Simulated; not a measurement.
Reactions of `CN(C)B[SiH3]`.

Calculated with an electronic-structure code (gas phase, PBE0-D4/def2-TZVP geometries, no zero-point term in ΔE). CCSD(T)/CBS is the MP2 limit (def2-TZVPP, def2-QZVPP) plus CCSD(T) − MP2 in def2-TZVPP, frozen cores. This one scheme is used for every species. def2 core potentials past Kr. For Ge, Hf, Se outer-core shells are correlated without core-valence functions, which leaves a few kJ/mol of doubt a bond. Scalar relativity is left out up to krypton. One conformer a species, not always the lowest.

(1) Order these by ΔE at CCSD(T)/CBS, lowest first. (An estimate is asked.)
A. `CN(C)B[SiH3]` + `[AlH2][SH]` → `C[S][AlH2]` + `CNB[SiH3]`
B. `CN(C)B[SiH3]` + `C=C(F)[SiH3]` → `C=C(F)B[SiH3]` + `CN(C)[SiH3]`
C. `CN(C)B[SiH3]` + `FBN[SiH3]` → `FBN([SiH3])[SiH3]` + `BN(C)C`
D. `CN(C)B[SiH3]` + `BS[CH2][GeH3]` → `BSCB[SiH3]` + `C[N](C)[GeH3]`
E. `CN(C)B[SiH3]` + `O[SiH2]OCF` → `FCOB[SiH3]` + `CN(C)[SiH2]O`
F. `CN(C)B[SiH3]` + `C[SiH2]N[SiH3]` → `C[SiH2]B[SiH3]` + `CN(C)N[SiH3]`
G. `CN(C)B[SiH3]` + `[NH2][AlH][SeH]` → `[SiH3][NH][AlH][SeH]` + `BN(C)C`
H. `CN(C)B[SiH3]` + `[NH2][Hf]([F])([F])[F]` → `C[NH][Hf]([F])([F])[F]` + `CNB[SiH3]`

Largest T1 diagnostic: 0.016, for `[NH2][Hf]([F])([F])[F]`.

Answers

(1) G (-72.1 kJ/mol), C (-63.6 kJ/mol), A (-4.6 kJ/mol), H (+15.6 kJ/mol), E (+74.0 kJ/mol), B (+85.0 kJ/mol), D (+149.0 kJ/mol), F (+397.5 kJ/mol).

Wall times of runs on species here (5 to 15 atoms): PBE0-D4/def2-TZVPP single point (23 runs), 1 to 6 s each on 2 to 4 threads; CCSD(T)/def2-TZVPP single point (23 runs), 3.2 s to 13 min each on 2 to 4 threads, plus one NVIDIA H100 GPU for one of the runs. They ran on various AMD EPYC, Arm Neoverse and Intel Xeon processors (where recorded). Some hosts and some GPUs were shared, and the program was a development build.
